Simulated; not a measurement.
Values are calculated unless marked as measured or tabulated.
Ionisation ladder of tantalum, from Ta to Ta21+. Each ion is in the ground configuration listed by NIST, and IE = E(next ion) - E(this ion). Code: a radial shooting solver on a logarithmic mesh with Libxc functionals. Model: Dirac Kohn-Sham, exchange-only PBE, spin-unpolarised, spherical densities, finite nucleus; open shells fill j = l - 1/2 first; Fermi nuclear charge, rms radius 5.3507 fm.

[
 {"species": "Ta", "configuration": "[Xe] 4f14 5d3 6s2", "E (hartree)": "-15619.3184", "IE, Delta-SCF (eV)": "7.689", "-e(HOMO) (eV)": "2.943", "HOMO": "5d3/2", "<r> HOMO (bohr)": "2.26", "IE, NIST (eV)": "7.550", "kind": "exp.", "error (eV)": "+0.139"},
 {"species": "Ta+", "configuration": "[Xe] 4f14 5d3 6s1", "E (hartree)": "-15619.0358", "IE, Delta-SCF (eV)": "14.288", "-e(HOMO) (eV)": "9.764", "HOMO": "5d3/2", "<r> HOMO (bohr)": "2.11", "IE, NIST (eV)": "16.2", "kind": "semi-emp.", "error (eV)": "-1.912"},
 {"species": "Ta2+", "configuration": "[Xe] 4f14 5d3", "E (hartree)": "-15618.5107", "IE, Delta-SCF (eV)": "22.922", "-e(HOMO) (eV)": "17.616", "HOMO": "5d3/2", "<r> HOMO (bohr)": "2.00", "IE, NIST (eV)": "23", "kind": "theory", "error (eV)": "-0.178"},
 {"species": "Ta3+", "configuration": "[Xe] 4f14 5d2", "E (hartree)": "-15617.6684", "IE, Delta-SCF (eV)": "34.417", "-e(HOMO) (eV)": "28.462", "HOMO": "5d3/2", "<r> HOMO (bohr)": "1.85", "IE, NIST (eV)": "35", "kind": "theory", "error (eV)": "-0.583"},
 {"species": "Ta4+", "configuration": "[Xe] 4f14 5d1", "E (hartree)": "-15616.4036", "IE, Delta-SCF (eV)": "47.023", "-e(HOMO) (eV)": "40.555", "HOMO": "5d3/2", "<r> HOMO (bohr)": "1.74", "IE, NIST (eV)": "48.27", "kind": "semi-emp.", "error (eV)": "-1.249"},
 {"species": "Ta5+", "configuration": "[Xe] 4f14", "E (hartree)": "-15614.6755", "IE, Delta-SCF (eV)": "92.541", "-e(HOMO) (eV)": "79.706", "HOMO": "4f7/2", "<r> HOMO (bohr)": "0.637", "IE, NIST (eV)": "94.01", "kind": "semi-emp.", "error (eV)": "-1.469"},
 {"species": "Ta6+", "configuration": "[Xe] 4f13", "E (hartree)": "-15611.2747", "IE, Delta-SCF (eV)": "119.00", "-e(HOMO) (eV)": "105.71", "HOMO": "4f7/2", "<r> HOMO (bohr)": "0.615", "IE, NIST (eV)": "119", "kind": "theory", "error (eV)": "0.0"},
 {"species": "Ta7+", "configuration": "[Kr] 4d10 4f13 5s2 5p5", "E (hartree)": "-15606.9017", "IE, Delta-SCF (eV)": "137.01", "-e(HOMO) (eV)": "125.77", "HOMO": "4f7/2", "<r> HOMO (bohr)": "0.610", "IE, NIST (eV)": "139", "kind": "theory", "error (eV)": "-2.0"},
 {"species": "Ta8+", "configuration": "[Kr] 4d10 4f13 5s2 5p4", "E (hartree)": "-15601.8668", "IE, Delta-SCF (eV)": "155.48", "-e(HOMO) (eV)": "146.17", "HOMO": "5p3/2", "<r> HOMO (bohr)": "1.19", "IE, NIST (eV)": "159", "kind": "theory", "error (eV)": "-3.5"},
 {"species": "Ta9+", "configuration": "[Kr] 4d10 4f13 5s2 5p3", "E (hartree)": "-15596.1530", "IE, Delta-SCF (eV)": "174.39", "-e(HOMO) (eV)": "164.86", "HOMO": "5p3/2", "<r> HOMO (bohr)": "1.17", "IE, NIST (eV)": "180", "kind": "theory", "error (eV)": "-5.6"},
 {"species": "Ta10+", "configuration": "[Kr] 4d10 4f13 5s2 5p2", "E (hartree)": "-15589.7445", "IE, Delta-SCF (eV)": "206.33", "-e(HOMO) (eV)": "189.89", "HOMO": "4f7/2", "<r> HOMO (bohr)": "0.595", "IE, NIST (eV)": "213", "kind": "theory", "error (eV)": "-6.7"},
 {"species": "Ta11+", "configuration": "[Kr] 4d10 4f13 5s2 5p1", "E (hartree)": "-15582.1621", "IE, Delta-SCF (eV)": "227.09", "-e(HOMO) (eV)": "213.34", "HOMO": "4f7/2", "<r> HOMO (bohr)": "0.589", "IE, NIST (eV)": "235", "kind": "theory", "error (eV)": "-7.9"},
 {"species": "Ta12+", "configuration": "[Kr] 4d10 4f13 5s2", "E (hartree)": "-15573.8168", "IE, Delta-SCF (eV)": "253.86", "-e(HOMO) (eV)": "237.37", "HOMO": "4f7/2", "<r> HOMO (bohr)": "0.584", "IE, NIST (eV)": "262", "kind": "theory", "error (eV)": "-8.1"},
 {"species": "Ta13+", "configuration": "[Kr] 4d10 4f12 5s2", "E (hartree)": "-15564.4878", "IE, Delta-SCF (eV)": "287.84", "-e(HOMO) (eV)": "270.60", "HOMO": "4f7/2", "<r> HOMO (bohr)": "0.569", "IE, NIST (eV)": "304", "kind": "theory", "error (eV)": "-16.2"},
 {"species": "Ta14+", "configuration": "[Kr] 4d10 4f11 5s2", "E (hartree)": "-15553.9097", "IE, Delta-SCF (eV)": "332.97", "-e(HOMO) (eV)": "305.33", "HOMO": "4f7/2", "<r> HOMO (bohr)": "0.555", "IE, NIST (eV)": "338", "kind": "theory", "error (eV)": "-5.0"},
 {"species": "Ta15+", "configuration": "[Kr] 4d10 4f11 5s1", "E (hartree)": "-15541.6734", "IE, Delta-SCF (eV)": "356.58", "-e(HOMO) (eV)": "332.35", "HOMO": "4f7/2", "<r> HOMO (bohr)": "0.550", "IE, NIST (eV)": "363", "kind": "theory", "error (eV)": "-6.4"},
 {"species": "Ta16+", "configuration": "[Kr] 4d10 4f11", "E (hartree)": "-15528.5692", "IE, Delta-SCF (eV)": "378.56", "-e(HOMO) (eV)": "359.86", "HOMO": "4f7/2", "<r> HOMO (bohr)": "0.546", "IE, NIST (eV)": "396", "kind": "theory", "error (eV)": "-17.4"},
 {"species": "Ta17+", "configuration": "[Kr] 4d10 4f10", "E (hartree)": "-15514.6573", "IE, Delta-SCF (eV)": "416.88", "-e(HOMO) (eV)": "397.50", "HOMO": "4f7/2", "<r> HOMO (bohr)": "0.533", "IE, NIST (eV)": "439", "kind": "theory", "error (eV)": "-22.1"},
 {"species": "Ta18+", "configuration": "[Kr] 4d10 4f9", "E (hartree)": "-15499.3373", "IE, Delta-SCF (eV)": "456.52", "-e(HOMO) (eV)": "436.48", "HOMO": "4f7/2", "<r> HOMO (bohr)": "0.522", "IE, NIST (eV)": "482", "kind": "theory", "error (eV)": "-25.5"},
 {"species": "Ta19+", "configuration": "[Kr] 4d10 4f8", "E (hartree)": "-15482.5605", "IE, Delta-SCF (eV)": "497.45", "-e(HOMO) (eV)": "476.77", "HOMO": "4f7/2", "<r> HOMO (bohr)": "0.512", "IE, NIST (eV)": "530", "kind": "theory", "error (eV)": "-32.6"},
 {"species": "Ta20+", "configuration": "[Kr] 4d10 4f7", "E (hartree)": "-15464.2796", "IE, Delta-SCF (eV)": "539.63", "-e(HOMO) (eV)": "518.33", "HOMO": "4f7/2", "<r> HOMO (bohr)": "0.502", "IE, NIST (eV)": "570", "kind": "theory", "error (eV)": "-30.4"},
 {"species": "Ta21+", "configuration": "[Kr] 4d10 4f6", "E (hartree)": "-15444.4486", "IE, Delta-SCF (eV)": "586.21", "-e(HOMO) (eV)": "564.18", "HOMO": "4f5/2", "<r> HOMO (bohr)": "0.489", "IE, NIST (eV)": "610", "kind": "theory", "error (eV)": "-23.8"}
]

Reference values: NIST Atomic Spectra Database (exp. = measured, semi-emp. = semi-empirical, theory = theoretical value adopted there). Errors are taken from the NIST values before rounding. The ionisation energy per charge of the ion left behind rises most, in proportion, at Ta5+ ([Xe] 4f14), from 9.405 to 15.423 eV. Against the entries that are not theoretical the mean signed error is -3.5 % and the largest -11.8 %. Spin polarisation and multiplet splitting are left out, so open shells lie too high by an amount that depends on their filling.

Beside tabulated values, note that spin-unpolarised runs miss the spin-polarisation part of the exchange energy of open shells.

Cost: 23 timed runs behind this took 0.16 to 0.24 s of wall time each (median 0.19 s), on one thread (processor not recorded).
